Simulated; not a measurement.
All-electron atom: the curium ion Cm33+ in [Kr] 4d10 4f14 5p1 6p2 (not the ground configuration). All-electron calculation, scalar-relativistic Kohn-Sham, PW91, spin-polarised, spherical densities, point nucleus; open shells are filled with parallel spins first (spin-orbit coupling, left out, can overturn this in heavy ions). Program: a radial shooting solver on a logarithmic mesh with Libxc functionals.

Normalised radial functions P(r) = r R(r), r in bohr:

```
   r/bohr * 4d up, o 4d down, + 4f down (the largest magnitude, 1.97, reaches the edge; | marks zero, & curves that meet)
0.0009054                             &
 0.001362                             &
 0.002064                             &
 0.003104                             &
 0.004705                             &
 0.007132                             &
  0.01073                             &
  0.01626                             +&
  0.02445                             +  &
  0.03706                             |+     &
  0.05574                             | +          &
  0.08449                             |     +          &
   0.1281                             |        &    +
   0.1926                 &           |                      +
    0.292  &                          |                        +
   0.4391          &                  |                +
   0.6656                        &    |    +
    1.001                             &+
    1.517                             &
      2.3                             &
```

4d up: eigenvalue -1842.6 eV, 1 radial node at r = 0.155 bohr, <r> = 0.328 bohr, 90 % of the charge inside 0.482 bohr. 4d down: eigenvalue -1841.5 eV, 1 radial node at r = 0.155 bohr, <r> = 0.327 bohr, 90 % of the charge inside 0.481 bohr. 4f down: eigenvalue -1450.8 eV, 0 radial nodes, <r> = 0.314 bohr, 90 % of the charge inside 0.478 bohr.

The run behind this took 0.31 s (wall time) on one thread (processor not recorded).
